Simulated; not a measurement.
Reactions of CH6GeN2O (`N=[C](O)[GeH2][NH2]`).

Program: an electronic-structure code. Geometries: PBE0-D4/def2-TZVP. ΔE: electronic, gas phase. CBS: MP2 limit from def2 TZ/QZ plus the TZ coupled-cluster correction, frozen cores. This one scheme is used for every species, atoms too. DFT in def2-TZVPP. B3LYP here is the variant with VWN-RPA as its local correlation; programs differ in this. No spin–orbit coupling; open shells (•) take unrestricted orbitals. Spin–orbit coupling would lower the free atoms: a little for C, O; clearly for Ge. Bonds to Ge are less sure, by a few kJ/mol each and by 10 to 20 or more in all where they break to atoms, as the def2 sets lack core-valence functions. Scalar relativity is left out up to krypton. Each species was taken in one conformer, which may not be the lowest.

| reaction | B3LYP-D4 (eV) | MP2/CBS(def2) (eV) | r2SCAN-D4 (eV) | HF/CBS(def2) (eV) |
| --- | --- | --- | --- | --- |
| `N=[C](O)[GeH2][NH2]` → C• + Ge• + 6 H• + 2 N• + O• | 39.93 | 40.62 | 39.80 | 26.01 |
| `N=[C](O)[GeH2][NH2]` + HCl → `[NH2][GeH2][Cl]` + `N=CO` | -1.11 | -1.09 | -1.12 | -1.34 |
| `N=[C](O)[GeH2][NH2]` + `[NH2][GeH2][OH]` → `[NH2][GeH2][O][GeH2][NH2]` + `N=CO` | -0.82 | -0.82 | -0.80 | -0.96 |
| `N=[C](O)[GeH2][NH2]` + `C=N` → `C=[N][GeH2][NH2]` + `N=CO` | -0.27 | -0.29 | -0.26 | -0.39 |
| `N=[C](O)[GeH2][NH2]` + `N[SiH](O)F` → `[NH2][GeH2][O][SiH](N)F` + `N=CO` | -0.82 | -0.79 | -0.81 | -0.99 |
| `N=[C](O)[GeH2][NH2]` + H₂O → `[NH2][GeH2][OH]` + `N=CO` | -0.50 | -0.46 | -0.51 | -0.75 |
| `N=[C](O)[GeH2][NH2]` + `C=N` → `C=NC(=N)O` + `[NH2][GeH3]` | 0.03 | 0.10 | -0.02 | -0.10 |
| `N=[C](O)[GeH2][NH2]` + H₂O → `N=[C](O)[GeH2][OH]` + NH₃ | -0.22 | -0.15 | -0.22 | -0.26 |
| `N=[C](O)[GeH2][NH2]` → `[NH2][GeH]` + `N=CO` | 0.50 | 0.80 | 0.74 | 0.46 |
| `N=[C](O)[GeH2][NH2]` + H₂ → `N=[C](O)[GeH3]` + NH₃ | -0.19 | -0.11 | -0.18 | -0.31 |

**Question.** Give the CCSD(T)/CBS values in the same order. (Best estimate.)

**Answer.** Computed: 39.94, -1.06, -0.80, -0.25, -0.79, -0.46, 0.08, -0.16, 0.68, -0.18 eV.

Largest T1 diagnostic: 0.015, for `[NH2][GeH]`.

Wall-clock times of runs on species here (2 to 13 atoms): PBE0-D4/def2-TZVPP single point (18 runs), 0.05 to 9.5 s each on 2 to 4 threads, plus one NVIDIA H100 GPU for 2 of the runs; r2SCAN-D4/def2-TZVPP single point (18 runs), 0.2 to 15 s each on 2 to 4 threads, plus one NVIDIA H100 GPU for 2 of the runs; CCSD(T)/def2-TZVPP single point (18 runs), 0.1 s to 3.8 min each on 2 to 4 threads, plus one NVIDIA H100 GPU for 3 of the runs; PBE0-D4/def2-TZVP vibrational analysis (12 runs), 0.15 s to 2.4 min each on 2 threads. They ran on various AMD EPYC and Arm Neoverse processors (where recorded). Some hosts and some GPUs were shared, and the program was a development build.
